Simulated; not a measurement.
Species: S IV. Configuration: [Ne] 3s2 3p1. Method: scalar-relativistic Kohn-Sham, LDA (Slater exchange, Perdew-Wang correlation), spin-polarised, spherical densities, point nucleus; open shells are filled with parallel spins first; computed with a radial shooting solver on a logarithmic mesh with Libxc functionals.

Normalised radial functions P(r) = r R(r), r in bohr:

r	2s down	2p up	3s up
0.003528	0.1168	0.0017	0.0416
0.003977	0.1306	0.0021	0.0466
0.004485	0.1459	0.0027	0.0520
0.005016	0.1616	0.0033	0.0577
0.005656	0.1802	0.0042	0.0643
0.006377	0.2006	0.0053	0.0716
0.00719	0.2230	0.0066	0.0796
0.008106	0.2475	0.0083	0.0883
0.00914	0.2741	0.0105	0.0978
0.01022	0.3009	0.0129	0.1073
0.01153	0.3317	0.0162	0.1183
0.013	0.3646	0.0204	0.1300
0.01465	0.3995	0.0255	0.1424
0.01652	0.4360	0.0319	0.1554
0.01863	0.4739	0.0398	0.1689
0.02083	0.5099	0.0488	0.1816
0.02349	0.5484	0.0607	0.1953
0.02649	0.5861	0.0753	0.2086
0.02986	0.6216	0.0931	0.2211
0.03367	0.6534	0.1147	0.2323
0.03796	0.6797	0.1409	0.2413
0.0428	0.6984	0.1725	0.2476
0.04788	0.7066	0.2074	0.2500
0.05398	0.7029	0.2515	0.2480
0.06086	0.6835	0.3033	0.2403
0.06862	0.6453	0.3636	0.2255
0.07737	0.5852	0.4329	0.2028
0.08724	0.5007	0.5116	0.1710
0.09758	0.3981	0.5933	0.1327
0.11	0.2617	0.6894	0.0820
0.124	0.0985	0.7928	0.0216
0.1399	-0.0892	0.9015	-0.0472
0.1577	-0.2970	1.0126	-0.1226
0.1778	-0.5178	1.1219	-0.2014
0.1989	-0.7276	1.2180	-0.2742
0.2242	-0.9454	1.3092	-0.3465
0.2528	-1.1436	1.3822	-0.4066
0.285	-1.3089	1.4310	-0.4479
0.3214	-1.4292	1.4501	-0.4637
0.3624	-1.4949	1.4357	-0.4481
0.4053	-1.5019	1.3903	-0.4015
0.457	-1.4509	1.3080	-0.3153
0.5152	-1.3443	1.1943	-0.1929
0.5809	-1.1923	1.0553	-0.0390
0.655	-1.0097	0.8993	0.1378
0.7385	-0.8137	0.7365	0.3253
0.8327	-0.6215	0.5774	0.5088
0.9314	-0.4585	0.4404	0.6625
1.05	-0.3112	0.3129	0.7938
1.184	-0.1969	0.2094	0.8781
1.335	-0.1153	0.1312	0.9071
1.505	-0.0619	0.0762	0.8791
1.697	-0.0301	0.0407	0.7998
1.898	-0.0140	0.0208	0.6908
2.14	-0.0055	0.0091	0.5528
2.413	-0.0019	0.0036	0.4112
2.721	-0.0005	0.0012	0.2825
3.068	-0.0001	0.0004	0.1780
3.459	0.0000	0.0001	0.1019
3.869	0.0000	0.0000	0.0550
4.362	0.0000	0.0000	0.0254
4.918	0.0000	0.0000	0.0103
5.545	0.0000	0.0000	0.0036

2s down: eigenvalue -252.25 eV, 1 radial node at r = 0.132 bohr, <r> = 0.480 bohr, 90 % of the charge inside 0.752 bohr. 2p up: eigenvalue -198.43 eV, 0 radial nodes, <r> = 0.442 bohr, 90 % of the charge inside 0.736 bohr. 3s up: eigenvalue -52.920 eV, 2 radial nodes at r = 0.129, 0.597 bohr, <r> = 1.52 bohr, 90 % of the charge inside 2.25 bohr.

Time and hardware: the run behind this took 0.15 s (wall time) on one thread (processor not recorded).
